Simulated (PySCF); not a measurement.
**Electron correlation in S (sulfur, neutral)**

[Ne] 3s2 3p3 4s1, high-spin 5S determinant (an excited configuration). All numbers are calculated (PySCF 2.14, the spin-free X2C one-electron Hamiltonian (Gaussian nucleus), in dyall-acv3z). Frozen: [Ne]; 6 electrons correlated; the 31 highest virtual orbitals of each spin left out.

```
  level  correlation energy (mhartree)
   CCSD                        -123.33
    (T)                          -4.99
CCSD(T)                        -128.32
```

Diagnostics: T1 = 0.010, D1 = 0.0349, largest double amplitude 0.043.

The outer electron is Rydberg-like, and this basis confines it to a smaller radius and binds it less than a complete one would.

Cost of the coupled-cluster step: about 28 core-seconds, for 6 correlated electrons.
